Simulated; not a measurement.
Initial-state core-level shifts of neutral copernicium when its valence configuration changes from [Rn] 5f14 6d10 7s2. Method: non-relativistic Kohn-Sham, PBE, spin-unpolarised, spherical densities, point nucleus; relativity is left out, which matters for an element this heavy; computed with a radial shooting solver on a logarithmic mesh with Libxc functionals. Shifts are changes of the shell-averaged eigenvalues in eV (positive: less bound); the change of the density at the nucleus, which sets a Mossbauer isomer shift, is in e/bohr^3, on a base of 1.021e+06.

| valence | 2p | 3p | 4p | 6p | density at nucleus |
|---|---|---|---|---|---|
| 5f14 6d9 7s2 7p1 | -5.308 | -5.276 | -5.253 | -4.757 | +12.0 |
| 5f13 6d10 7s2 7p1 | -15.601 | -16.326 | -15.657 | -7.022 | +37.1 |
| 5f14 6d8 7s2 7p2 | -10.452 | -10.377 | -10.321 | -9.198 | +24.0 |
| 5f14 6d10 7s1 7p1 | -1.429 | -1.436 | -1.440 | -1.449 | -18.1 |
| 5f14 6d9 7p3 | -7.580 | -7.564 | -7.547 | -7.032 | -35.3 |
| 5f14 6d9.5 7s2 7p0.5 | -2.692 | -2.677 | -2.667 | -2.436 | +6.1 |
| 5f14 6d10 7p2 | -2.681 | -2.695 | -2.703 | -2.717 | -38.9 |
| 5f13 6d9 7s2 7p2 | -20.868 | -21.547 | -20.841 | -11.562 | +49.4 |
| 5f12 6d10 7s2 7p2 | -31.450 | -32.915 | -31.501 | -13.879 | +75.2 |

Time and hardware: 10 timed runs behind this needed 0.13 to 0.16 s of wall time each (median 0.15 s), on one thread (processor not recorded).
